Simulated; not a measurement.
Results at the PBE0-D4/def2-TZVP geometry: HOMO energy (B3LYP/def2-TZVPP) -6.56 eV; LUMO energy (PBE/def2-TZVPP) -3.14 eV; ideal-gas entropy at 298 K and 1 bar (rigid rotor, harmonic PBE0-D4/def2-TZVP) 310 J/(mol·K).

Each molecule was computed in one conformer, which needn't be the lowest.

Task: Which molecule gave them?
A. `[SiH3]C[SeH]`
B. `C=CSC=O`
C. `CCNCF`
D. `C=CC(O)=S`

Result: D. The others give `[SiH3]C[SeH]`: -6.37, -1.15, 321; `CCNCF`: -7.00, 0.33, 325; `C=CSC=O`: -6.91, -2.25, 320.

B3LYP here is the variant with VWN-RPA as its local correlation; programs differ in this.

Wall times of runs on species here: PBE0-D4/def2-TZVP vibrational analysis (4 runs), 2.1 to 3.2 min each. They ran on 2 to 4 threads of Arm Neoverse V1 or Arm Neoverse V2 (where recorded). Some shared hosts; development build.
